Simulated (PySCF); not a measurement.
## How exact exchange moves a shielding

Molecule: `[NH2][Ge@@H]([Cl])[GeH3]`, ClGe₂H₆N.

Atoms are numbered as in `[NH2:1][Ge@@H:2]([Cl:3])[GeH3:4]`. Hydrogens are named by the atom that carries them.

GIAO shieldings (ppm, equivalent atoms averaged) in PySCF 2.14 on the PBE0-D3(BJ)/def2-SVP geometry, basis pcSseg-2, gas phase, non-relativistic:

```tsv
functional	exact exchange (%)	σ(N1)	σ(Ge2)	σ(Ge4)	σ(Cl3)
BLYP	0	202.3	1207.6	1547.3	799.4
BP86	0	207.2	1227.4	1568.9	812.2
PBE	0	208.2	1240.3	1583.2	814.7
B3LYP	20	212.2	1264.5	1591.8	842.7
PBE0	25	219.8	1310.1	1635.9	866.4
mPW1PW91	25	219.0	1302.7	1626.6	866.1
HF	100	240.4	1489.6	1754.7	963.5
```

Problem. Fit each shielding as a line in the percentage of exact exchange.

Solution. σ(N1) = 207.2 + 0.35 x (rms 2.8 ppm); σ(Ge2) = 1227.3 + 2.66 x (rms 12.9 ppm); σ(Ge4) = 1569.5 + 1.89 x (rms 14.1 ppm); σ(Cl3) = 814.5 + 1.55 x (rms 9.4 ppm). The functionals also differ in their semilocal parts, which the line can't hold; Hartree–Fock has no correlation at all.

Problem. What does the line predict for BHandHLYP (50 %), and what does the run give?

Solution. σ(N1): 224.7 predicted, 224.2 computed; σ(Ge2): 1360.3 predicted, 1350.0 computed; σ(Ge4): 1664.0 predicted, 1655.5 computed; σ(Cl3): 892.0 predicted, 894.8 computed ppm.

Timing: 8 timed runs behind this (inputs of 10 atoms) needed 44 to 64 s of wall time each (median 60 s), on one thread of Arm Neoverse V1. Of these: HF/pcSseg-2 NMR shielding, 44 s; B3LYP/pcSseg-2 NMR shielding, 56 s; PBE0/pcSseg-2 NMR shielding, 60 s; PBE/pcSseg-2 NMR shielding, 64 s. Each time covers all that its run computed. The hosts were shared with other jobs, which can slow a run.
